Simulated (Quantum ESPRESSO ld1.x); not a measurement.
Sc V, 17 electrons, occupied as [Ne] 3s2 3p5. All-electron calculation, non-relativistic Kohn-Sham, exchange-only LDA, spin-polarised, spherical densities, point nucleus; open shells are filled with parallel spins first. Program: ld1.x of Quantum ESPRESSO 7.5.

Normalised radial functions P(r) = r R(r), r in bohr:

r,2p down,3s down,3d down
0.00239,0.0016,0.0475,0.0000
0.003038,0.0026,0.0596,0.0000
0.003862,0.0041,0.0745,0.0000
0.004871,0.0065,0.0919,0.0000
0.006192,0.0103,0.1135,0.0000
0.007871,0.0164,0.1391,0.0000
0.01001,0.0258,0.1688,0.0001
0.01272,0.0406,0.2020,0.0001
0.01604,0.0624,0.2362,0.0002
0.02039,0.0964,0.2714,0.0005
0.02593,0.1473,0.3020,0.0009
0.03296,0.2216,0.3214,0.0018
0.0419,0.3274,0.3203,0.0035
0.05326,0.4726,0.2875,0.0067
0.06717,0.6558,0.2147,0.0123
0.08539,0.8889,0.0893,0.0227
0.1086,1.1536,-0.0849,0.0407
0.138,1.4195,-0.2877,0.0707
0.1754,1.6365,-0.4746,0.1186
0.2212,1.7417,-0.5775,0.1878
0.2812,1.6910,-0.5336,0.2883
0.3575,1.4623,-0.2928,0.4189
0.4545,1.0982,0.1221,0.5713
0.5778,0.6939,0.6006,0.7243
0.7287,0.3642,0.9646,0.8417
0.9263,0.1447,1.0975,0.8947
1.178,0.0417,0.9528,0.8512
1.497,0.0081,0.6390,0.7113
1.903,0.0009,0.3233,0.5071
2.4,0.0001,0.1222,0.3020
3.051,0.0000,0.0301,0.1375
3.879,0.0000,0.0045,0.0453

2p down: eigenvalue -441.31 eV, 0 radial nodes, <r> = 0.309 bohr, 90 % of the charge inside 0.508 bohr. 3s down: eigenvalue -101.97 eV, 2 radial nodes at r = 0.0973, 0.427 bohr, <r> = 1.04 bohr, 90 % of the charge inside 1.55 bohr. 3d down (empty): eigenvalue -47.960 eV, 0 radial nodes, <r> = 1.23 bohr, 90 % of the charge inside 1.98 bohr.

The calculation behind this took 0.75 s (wall time) on one thread of Intel Xeon at 2.6 GHz. The host was shared with other jobs, which can slow a run.
